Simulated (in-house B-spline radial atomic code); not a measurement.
**RPA and G0W0 on LDA VWN5: Cm IV (Cm3+)**

Configuration [Rn] 5f7, highest spin, mean-field start LDA VWN5. Computed with an all-electron radial atomic-structure program (B-spline basis): all electrons, scalar-relativistic (spin-free one-electron X2C), finite nucleus, each spin shell either full or empty, empty states to l = 9 with an (l + 1/2)⁻⁴ tail; G0W0 by contour deformation at full frequency.

Without the two-electron picture change, the correlation of inner shells comes somewhat too large for so heavy an element.

Command:
```bash
python run_gw.py task.json out
```
Settings (radii: box in bohr, nucleus in fm):
```
Z                        96
electrons                93
configuration            [Rn] 5f7
hamiltonian              x2c
method                   lda,vwn
lmax                     9
rms_radius               5.81532
spin_polarised           True
box_radius               14.14
intervals                67
```

Time taken, with all properties: 18 s on 1 thread of Arm Neoverse N1, on a shared host.

Energies (hartree):

```tsv
term	value
mean-field total	-31217.76645
Hartree-Fock functional on these orbitals	-31226.25440
direct second order	-10.027
second-order exchange	2.4795
SOSEX correction	2.3173
```

(1) What is the RPA correlation energy, and what remains with SOSEX?

Quasi-particle levels (eV):

| level | occupied | mean field | Σx - vxc | Σc | QP weight | G0W0 |
| --- | --- | --- | --- | --- | --- | --- |
| 5f up | yes | -32.25 | -8.04 | ? | ? | ? |
| 6p down | yes | -48.52 | -5.16 | -1.05 | 0.929 | -54.73 |
| 5f down | no | -28.431 | 13.90 | -7.05 | 0.891 | -21.586 |

G0W0 = mean field + (Σx - vxc) + Σc, with Σc (partial-wave tail included) taken at the quasi-particle energy. Only the outer levels were computed. Levels of low weight are left out.

(2) Where does G0W0 put 5f up?

Results:

(1) RPA gives -8.7569 hartree (-2.56 eV per electron); RPA + SOSEX gives -6.4396, and the second-order doubles -7.5478 hartree (no singles). RPA lacks exchange-type terms and so overcorrelates at short range.

(2) At -39.43 eV, with Σc = 0.86 eV and a quasi-particle weight of 0.900. The tabulated removal energy is 37.7 ± 0.4 eV (NIST, semi-empirical); the calculation leaves out spin-orbit coupling, Breit and QED terms, and what these don't explain is the method's own error.
